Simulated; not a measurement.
Am+, configuration [Hg] 5f7 6p5 7s1 7p1 (not the ground configuration). Method: scalar-relativistic Kohn-Sham, LDA (Slater exchange, Perdew-Wang correlation), spin-polarised, spherical densities, finite nucleus; open shells are filled with parallel spins first (spin-orbit coupling, left out, can overturn this in heavy ions); Fermi nuclear charge, rms radius 5.9048 fm; computed with a radial shooting solver on a logarithmic mesh with Libxc functionals.

Local quantities along the radius. ELF = 1/(1 + alpha^2) is the electron localisation function; alpha = (tau - tau_W)/tau_unif compares the Pauli kinetic energy density with that of the uniform gas (summed over spins). tau is taken from the large components.

r (bohr),ELF,alpha
0.001648,0.999,0.02780
0.002269,0.999,0.03621
0.00315,0.997,0.05146
0.004338,0.994,0.08026
0.006022,0.980,0.1443
0.008294,0.920,0.2953
0.01151,0.686,0.6768
0.01586,0.379,1.279
0.02183,0.384,1.268
0.03031,0.651,0.7321
0.04174,0.738,0.5957
0.05794,0.483,1.035
0.0798,0.386,1.263
0.1108,0.682,0.6829
0.1525,0.536,0.9300
0.2118,0.360,1.333
0.2916,0.708,0.6429
0.4048,0.484,1.032
0.5575,0.391,1.247
0.7739,0.634,0.7592
1.066,0.450,1.105
1.48,0.524,0.9540
2.038,0.404,1.214
2.828,0.162,2.278
3.895,0.458,1.087
5.407,0.489,1.023
7.446,0.115,2.769
10.34,0.003,17.90

On this mesh the ELF has minima near r = 0.019, 0.068, 0.18, 0.48, 1.1, 2.8 bohr, which separate the shells, and maxima near 0.042 (0.74), 0.13 (0.69), 0.29 (0.71), 0.77 (0.63), 1.5 (0.52), 4.6 (0.56).

The run behind this took 0.33 s on one thread of Arm Neoverse V2. The host was shared with other jobs.
